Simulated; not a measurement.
Values are calculated unless marked as measured or tabulated.
The mean radii <r> (bohr) of the occupied orbitals of an atom or ion are listed with their occupations. Level of theory: scalar-relativistic Kohn-Sham, SCAN, spin-unpolarised, spherical densities, finite nucleus; meta-GGA in the generalised Kohn-Sham scheme; Fermi nuclear charge, rms radius of each element as measured or else 0.836 A^(1/3) + 0.57 fm (a radial shooting solver on a logarithmic mesh with Libxc functionals).

orbital  occ.      <r>
1s          2  0.01480
2s          2  0.06219
2p          6  0.05718
3s          2   0.1603
3p          6   0.1634
3d         10   0.1485
4s          2   0.3500
4p          6   0.3746
4d         10   0.3912
4f         14   0.3972
5s          2   0.7511
5p          6   0.8468
5d         10    1.029
6s          2    1.720
6p          4    2.068

Name the element and its charge.

Answer. Z = 87, francium, charge +3: Fr3+ in [Hg] 6p4. The 1s radius gives Z: for a bare nucleus <r> = (2 gamma + 1)/(2Z) with gamma = sqrt(1 - (Z/c)^2), 0.01463 bohr for Z = 87, and screening makes it slightly larger (0.01480 here). The occupations add up to 84, and the charge is Z minus that.

Run time: the run behind this took 0.15 s (wall time) on one thread (processor not recorded).
